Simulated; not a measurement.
Question: The plutonium ion Pu32+, [Kr] 4d10 4f14 5s2. Calculated with a radial shooting solver on a logarithmic mesh with Libxc functionals: non-relativistic Kohn-Sham, exchange-only B88, spin-polarised, spherical densities, point nucleus. Every spin shell is full or empty, so the densities are truly spherical. Functionals are evaluated on that one density, not self-consistently. Rank these orbital-free kinetic functionals by their error against the exact value of the orbitals, and give that value: Thomas-Fermi, TF + vW/9, TF + vW/5, LC94, APBEK, revAPBEK, Thakkar, Pearson, LKT.

Answer: Exact: 26552.1 hartree. From best to worst, with 100 (|E| - |E exact|)/|E exact| (equal figures are ties): LC94 +0.06, APBEK +0.08, revAPBEK +0.21, TF + vW/9 -0.63, Thakkar -0.78, Pearson -0.79, TF + vW/5 +2.42, Thomas-Fermi -4.44, LKT +15.43.

Run time: the run behind this needed 0.24 s of wall time on one thread (processor not recorded).
